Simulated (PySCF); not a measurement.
Work out the structure from these simulated measurements.

Formula: C2H12N2Si2.

| Quantity | Value |
| --- | --- |
| UV, strongest line | among the 10 lowest singlet transitions: S4 at 7.03 eV (176 nm, f = 0.032) [TDDFT CAM-B3LYP/def2-SVPD] |
| 1H NMR | chemical shifts (computed TMS as zero) by class: 4.88 (1 H), 3.87 (3 H), 2.67 (3 H), 0.31 (2 H), -0.13 (1 H), -0.14 (1 H), -0.14 (1 H) ppm [GIAO PBE0/pcSseg-1] |
| XPS | Si2p3/2 106.4, Si2p3/2 106.5, C1s 289.5, C1s 291.4, N1s 404.1, N1s 404.4, Si1s 1846.1, Si1s 1846.5 eV [ΔSCF SCAN, pcX-2 on the ionised atom, pcseg-1 elsewhere, spin-free X2C, 2p3/2 from a spin–orbit splitting computed afterwards within the 2p shell] |
| UV, first state | lowest singlet excitation: 6.20 eV (200 nm, f = 0.007) [TDDFT CAM-B3LYP/def2-SVPD] |
| Rotational structure | rotational constants A, B, C: 2.468, 1.661, 1.079 GHz [PBE0-D3(BJ)/def2-SVP] |
| Triplet | lowest triplet excitation (Tamm–Dancoff): 5.97 eV [TDA CAM-B3LYP/def2-SVPD] |
| NMR, other nuclei | isotropic shieldings of nuclei other than C and H, by class: 236 (1 N), 238 (1 N), 368 (1 Si), 424 (1 Si) ppm [GIAO PBE0/pcSseg-1] |
| 13C NMR | chemical shifts (computed TMS as zero) by class: 31.4 (1 C), -4.8 (1 C) ppm [GIAO PBE0/pcSseg-1] |

The electronic properties come from PySCF, for the isolated species, density fitting. Levels stand in brackets. Isolated species at its PBE0-D3(BJ)/def2-SVP geometry (one conformer only). NMR values are class means; diastereotopic atoms form classes of their own.

Task: What is the compound? Reason from the data.

Result: Numbering: `[CH3:1][NH:2][Si@@H:3]([NH2:4])[CH2:5][SiH3:6]`. Its formula, C2H12N2Si2, gives 0 degrees of unsaturation, so no ring and no π bond. 2 carbons fall into 2 classes; from least to most shielded: N-methyl carbon [C1] (31.4 ppm), sp3 carbon bound to silicon [C5] (-4.8 ppm). Hydrogen classes from least to most shielded: 1 H on an SiH silicon, Si3 (4.88 ppm), 3 H on an SiH3 silicon, Si6 (3.87 ppm), 3 H on an N-methyl carbon, C1 (2.67 ppm), 2 H on a silicon-bound nitrogen, N4 (0.31 ppm), 1 H on a silicon-bound nitrogen, N2 (-0.13 ppm), 1 H on an sp3 carbon bound to silicon, C5 (-0.14 ppm), 1 H on an sp3 carbon bound to silicon, C5 (-0.14 ppm). The other shieldings belong to: 236 ppm, silicon-bound nitrogen [N2]; 238 ppm, silicon-bound nitrogen [N4]; 368 ppm, SiH silicon [Si3]; 424 ppm, SiH3 silicon [Si6]. The core levels belong to: Si2p3/2 106.4 eV, SiH3 silicon [Si6]; Si2p3/2 106.5 eV, SiH silicon [Si3]; C1s 289.5 eV, sp3 carbon bound to silicon [C5]; C1s 291.4 eV, N-methyl carbon [C1]; N1s 404.1 eV, silicon-bound nitrogen [N2]; N1s 404.4 eV, silicon-bound nitrogen [N4]; Si1s 1846.1 eV, SiH3 silicon [Si6]; Si1s 1846.5 eV, SiH silicon [Si3]. The optimised geometry has point group C1 and is an asymmetric top. Structure: `CN[Si@@H](N)C[SiH3]`. Computed isomers that give other values at the same levels: `C[Si](N)(N)C[SiH3]` (13C chemical shifts (computed TMS as zero) by class: 0.5 (1 C), -3.7 (1 C) ppm). The assignments are read from this structure; whether some other isomer fits the data as well wasn't checked. The mirror image fits equally.

Shape of the structure used: `[CH3:1][NH:2][Si@@H:3]([NH2:4])[CH2:5][SiH3:6]`: C1–N2–Si3–N4 145°, N2–Si3–C5–Si6 29°, H–N4–Si3–N2 156°, H–N4–Si3–N2 -59°.

Timing: 5 timed runs behind this (inputs of 18 atoms) took 31 s to 4.2 min of wall time each (median 2.6 min), on one thread (processor not recorded). For example: PBE0/pcSseg-1 NMR shielding (2 runs), 31 to 39 s each; PBE0-D3(BJ)/def2-SVP geometry optimisation, 2.6 min; TDDFT CAM-B3LYP/def2-SVPD, 4.2 min. This isn't a like-for-like benchmark.
